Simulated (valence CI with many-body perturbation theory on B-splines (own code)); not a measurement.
Results of a calculation; reference values are marked as such.
**Basis-set convergence for Ds³⁸⁺**

Level of theory: relativistic CI+MBPT: four valence electrons over a frozen Dirac-Fock core [Xe] 4f14, a basis of 7 s, 7 p, 8 d, 6 f, 4 g, 1 h functions for each j, with the one-electron correlation potential Σ1 (screened to all orders), the two-electron term Σ2, the three-electron term Σ3, Breit, model QED; selected single and double excitations, second order for the rest, scaled by the run's own slope (own B-spline code, finite nucleus).

No measured spectrum was set against this ion. As an estimate, large intervals hold to a few tenths of a per cent, small ones and those within an open d or f shell to about a per cent. Only levels of the ground parity were solved; by the run's estimate the other parity begins above the list, which can be wrong where configurations are misplaced.

The reference run has the lowest level (5d3/2^4) J=0 and an ionisation energy of 1371.33 eV. Its largest variational space holds 17888 state functions.

Levels are named by their leading jj configuration (3d3/2^4 stands for four electrons in 3d with j = 3/2), which in mixed levels can hold well under half, so a name can repeat and another be missing. Letters in brackets count levels of one name in rising energy.

Changed runs:
A. basis 6 s, 6 p, 5 d, 5 f, 1 g
B. basis 5 s, 5 p, 4 d, 4 f

Excitation energies of the reference run in cm⁻¹, and shifts in cm⁻¹:

```tsv
Level	Reference	A	B
(5d3/2^3 5d5/2) J=1	264344	-266	-569
(5d3/2^3 5d5/2) J=4	297663	-52	+415
(5d3/2^3 5d5/2) J=2	304633	-119	+569
(5d3/2^3 5d5/2) J=3	312112	-87	+713
(5d3/2^2 5d5/2^2) J=2 [a]	550472	-349	-368
(5d3/2^2 5d5/2^2) J=0 [a]	551798	-314	-700
(5d3/2^2 5d5/2^2) J=4 [a]	561597	-285	-191
(5d3/2^2 5d5/2^2) J=3 [a]	564170	-332	-143
(5d3/2^2 5d5/2^2) J=5	576102	-196	+370
(5d3/2^2 5d5/2^2) J=6	586163	-105	+716
(5d3/2^2 5d5/2^2) J=1	586742	-203	+571
(5d3/2^2 5d5/2^2) J=3 [b]	593771	-141	+877
Ionisation energy (eV)	1371.33	-0.07	-0.16
```

Time and hardware: 3 timed runs behind this took 43 to 63 s of wall time each, on one thread of Arm Neoverse V2. The hosts were shared with other jobs, which can slow a run.
